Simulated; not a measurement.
Program: an electronic-structure code. Geometries: PBE0-D4/def2-TZVP. ΔE: electronic, gas phase. CCSD(T)/CBS adds triple-zeta CCSD(T) − MP2 to the extrapolated MP2 energy (def2 sets, frozen cores). This one scheme is used for every species. DFT in def2-TZVPP. B3LYP here is the variant with VWN-RPA as its local correlation; programs differ in this. Each species was taken in one conformer, which may not be the lowest. Close contacts that the SMILES don't draw, and that count in the energies: S···B 2.15 Å in `BCC(F)S`.

Consider the substitution at a C–S bond: `BCC(F)S` + NH₃ → `BCC(N)F` + H₂S.

`BCC(F)S`:

Z-matrix (Å, degrees):
```
B
S 1 2.147
C 1 1.621 2 84.5
H 1 1.198 2 108.0 3 -121.4
H 1 1.204 2 100.2 3 115.6
C 2 1.850 1 69.4 3 -22.6
H 2 1.346 1 93.9 3 70.4
H 3 1.094 1 111.7 2 -86.2
H 3 1.092 1 118.3 2 146.0
F 6 1.362 2 112.7 1 151.1
H 6 1.093 2 103.7 1 -91.5
```

NH₃:

Z-matrix (Å, degrees):
```
N
H 1 1.013
H 1 1.013 2 107.1
H 1 1.013 2 107.1 3 -114.5
```

`BCC(N)F`:

Z-matrix (Å, degrees):
```
C
C 1 1.508
B 1 1.553 2 116.4
H 1 1.104 2 108.6 3 -117.1
H 1 1.097 2 110.0 3 129.0
F 2 1.419 1 106.6 3 -60.9
N 2 1.408 1 112.9 3 176.1
H 2 1.094 1 111.4 3 52.7
H 3 1.197 1 120.0 2 163.9
H 3 1.197 1 121.0 2 -20.1
H 7 1.012 2 111.9 1 55.0
H 7 1.011 2 112.2 1 178.2
```

H₂S:

Cartesian coordinates in Å:
```
S -0.225 0.000 -0.577
H -0.316 -0.851 0.455
H 0.542 0.851 0.122
```

Problem. Is it downhill or uphill in electronic energy at CCSD(T)/CBS, and by how much? (An estimate is asked.)

Solution. Computed: Downhill: ΔE = -6.7 kJ/mol.

Problem. What do these levels give: r2SCAN-D4, ωB97X-V, ωB97M-V, PBE0, B3LYP, SCS-MP2/def2-TZVPP, CCSD/def2-TZVPP, CCSD(T)/def2-TZVPP, HF/def2-QZVPP, MP2/def2-QZVPP, MP2/CBS(def2), CCSD/CBS(def2)? (Estimate.)

Solution. The calculation gave: r2SCAN-D4 1.2, ωB97X-V -14.1, ωB97M-V -8.7, PBE0 1.1, B3LYP -21.7, SCS-MP2/def2-TZVPP -11.4, CCSD/def2-TZVPP -19.8, CCSD(T)/def2-TZVPP -9.2, HF/def2-QZVPP -66.8, MP2/def2-QZVPP 2.1, MP2/CBS(def2) 3.2, CCSD/CBS(def2) -17.3 kJ/mol.

Largest T1 diagnostic among the species: 0.012.

From PBE to PBE0 (25 % exact exchange), in def2-TZVPP and without D4, ΔE moves by −9.7 kJ/mol. The D4 term adds +7.2 kJ/mol with B3LYP and +3.5 kJ/mol with PBE0; it sums over pairs of atoms, weighted by their polarisabilities, and B3LYP, whose exchange is more repulsive, gets the larger term.

Wall times of runs on species here (3 to 12 atoms): B97M-V/def2-TZVPP single point (2 runs), 0.55 to 1.2 s each on 2 threads; r2SCAN-D4/def2-TZVPP single point (4 runs), 0.45 to 5.5 s each on 2 to 4 threads; PBE0-D4/def2-TZVP vibrational analysis (2 runs), 2.9 to 7.5 s each on 2 threads; wB97M-V/def2-TZVPP single point (4 runs), 0.7 to 12 s each on 2 to 4 threads; PBE0-D4/def2-TZVP relaxation (4 runs), 0.6 to 32 s each on 2 to 4 threads; CCSD(T)/def2-TZVPP single point (4 runs), 0.3 s to 2.8 min each on 2 to 4 threads. They ran on AMD EPYC 7R13 or Arm Neoverse V1 (where recorded). Some hosts were shared with other jobs. The program was a development build.
